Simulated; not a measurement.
Energy difference R1 + R2 → P1, each structure at its B3LYP-D3(BJ)/def2-TZVP stationary point, reached from a drawn start (curvature not checked).
P1, C6H10 (SMILES C=C.C=CC=C) (charge 0, multiplicity 1):
```xyz
16

C     -1.36389     0.45614    -1.10778
C     -0.64984     1.49678    -0.68151
C      0.81033     1.54442    -0.58234
C      1.66323     0.91063    -1.38595
C     -0.82657    -1.67634     1.86925
C      0.42333    -1.75444     1.43631
H     -0.89647    -0.47864    -1.39087
H     -2.44312     0.50229    -1.16762
H     -1.17449     2.38851    -0.35062
H      1.20961     2.17066     0.21041
H      1.31959     0.31635    -2.22390
H      2.73262     0.97950    -1.23738
H     -1.23516    -2.39795     2.56689
H     -1.48753    -0.88423     1.54003
H      1.08925    -2.54474     1.76271
H      0.82912    -1.02912     0.74226
```
R1: C4H6 (SMILES C=CC=C), charge 0, multiplicity 1.
R2: C2H4 (SMILES C=C), charge 0, multiplicity 1.

P less R. No zero-point or thermal terms. One arrangement of each flexible species, with no search for the lowest. No counterpoise correction.

Cores are frozen in the correlated methods.

Programs: an electronic-structure code. No computed number here is a measurement.

Total energies in hartree:

| structure | PBE/def2-TZVPPD | r2SCAN/def2-TZVPPD | CCSD(T)/aug-cc-pVDZ |
|---|---|---|---|
| P1 | -234.328288 | -234.506970 | -233.930527 |
| R1 | -155.831447 | -155.948581 | -155.562349 |
| R2 | -78.501788 | -78.562551 | -78.368156 |

Q: Work out the reaction energy at each level in meV (1 hartree = 27211.38625 meV), and say how far PBE/def2-TZVPPD lies from CCSD(T)/aug-cc-pVDZ.

A: 
- PBE/def2-TZVPPD: (-234.328288) − (-155.831447) − (-78.501788) = 0.004947 hartree = 134.6 meV
- r2SCAN/def2-TZVPPD: (-234.506970) − (-155.948581) − (-78.562551) = 0.004162 hartree = 113.3 meV
- CCSD(T)/aug-cc-pVDZ: (-233.930527) − (-155.562349) − (-78.368156) = -0.000022 hartree = -0.6 meV
PBE/def2-TZVPPD less CCSD(T)/aug-cc-pVDZ: 135.2 meV, and the two differ in sign. CCSD(T)/aug-cc-pVDZ is the level counted from, the highest shown, and no exact or measured value.
